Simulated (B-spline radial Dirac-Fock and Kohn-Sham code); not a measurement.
Form factor and incoherent scattering function of N⁴⁺

System: nitrogen as N⁴⁺, 1s2 2s1, inside a Watson sphere of charge -4 and radius 2.4 Å (a model of the Madelung potential; inside it an electron's potential energy is raised by 24.0 eV).

Model: configuration-average Dirac-Fock orbitals. Program: a radial atomic solver. f₀ is the Fourier transform of the spherical electron density, S the Waller-Hartree incoherent function, and s = sin θ/λ. The electron scattering factor follows from the Mott-Bethe formula f_e = 0.023934 Å⁻¹·(Z − f₀)/s².

```
s (Å⁻¹)     f₀      S  f_e (Å)
      0  3.000  0.000        –
   0.05  2.974  0.052   38.544
    0.1  2.899  0.193    9.815
   0.15  2.785  0.393    4.484
    0.2  2.643  0.612    2.607
   0.25  2.488  0.818    1.728
    0.3  2.333  0.993    1.241
   0.35  2.186  1.134    0.941
    0.4  2.053  1.245    0.740
   0.45  1.937  1.337    0.598
    0.5  1.838  1.418    0.494
    0.6  1.681  1.569    0.354
    0.7  1.562  1.719    0.266
    0.8  1.463  1.869    0.207
    0.9  1.370  2.013    0.166
      1  1.279  2.148    0.137
    1.1  1.188  2.272    0.115
    1.2  1.098  2.383    0.098
    1.4  0.927  2.566    0.074
    1.6  0.772  2.700    0.058
    1.8  0.638  2.796    0.047
      2  0.526  2.862    0.039
    2.5  0.324  2.947    0.026
      3  0.204  2.979    0.018
    3.5  0.132  2.991    0.013
      4  0.088  2.996    0.010
      5  0.043  2.999    0.007
      6  0.023  3.000    0.005
```

f₀ starts at the number of electrons, 3, and has fallen to half at s ≈ 0.76 Å⁻¹. The sum of ⟨r²⟩ over the electrons is 1.429 bohr². For an ion f_e diverges as s goes to zero, because of the net charge.

Values without a named source are computed, but for edge energies of neutral atoms, which are taken from tables.
